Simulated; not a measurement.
## Energy profile

The step: C₂H₈BNO ([CH3][O][B]([CH3])[NH2]) → C₂H₅BO ([CH3][B]1[CH2][O]1) + NH₃ (still joined by a long B–N bond); bonds formed: B1–C4, N2–H5; bonds broken: C4–H5; bonds weakened to dative contacts: B1–N2 (atoms numbered as in the saddle structure below).

```
13
angstrom
B 0.0867 -0.0627 -0.3123
N 1.4301 0.1110 0.5026
O -0.0895 -1.3376 -0.8664
C -0.6456 -1.3454 0.4684
H 0.4218 -0.4564 1.0739
C -0.6556 1.2508 -0.7597
H 1.7117 1.0413 0.7664
H 2.2050 -0.4749 0.2279
H -1.7338 -1.3174 0.5048
H -0.2273 -2.1603 1.0646
H -0.6978 2.0130 0.0241
H -0.1279 1.6956 -1.6115
H -1.6778 1.0433 -1.0827
```

Electronic energies by CCSD(T) at an estimated basis limit (MP2 extrapolated from triple and quadruple zeta, plus CCSD(T) − MP2 in triple zeta), on PBE0-D4/def2-TZVP structures; C2H8BNO, singlet; no counterpoise correction. Program: an electronic-structure code. Basis: def2-TZVPP and def2-QZVPP. Cores are frozen in the correlated methods. Extrapolation: Hartree–Fock as exp(−7.88 √X), correlation as X^−2.97.

Problem. Give the profile in kJ/mol, counted from the start structure. (An estimate is asked for; the value comes from the calculation.)

Solution. Computed:
| point | kJ/mol |
| --- | --- |
| start structure | 0.0 |
| saddle | 331.5 |
| end structure | 197.1 |
| separated: C2H5BO (linked as [CH3][B]1[CH2][O]1; B1, O3, C4, C6, H9, H10, H11, H12, H13; singlet) + NH3 (N2, H5, H7, H8; singlet) | 256.6 |

The T1 diagnostic stays at or below 0.015.

For scale, one of the runs: CCSD(T)/def2-TZVPP, 267 basis functions, launched by `dft run in.yaml --threads 8 --pin off --events-out ev --progress --plain --max-ram 19148MiB`. Hardware: 8 CPU threads of an Intel Xeon Platinum 8488C, shared host. Wall time 58 s; peak host memory 7.2 GiB.
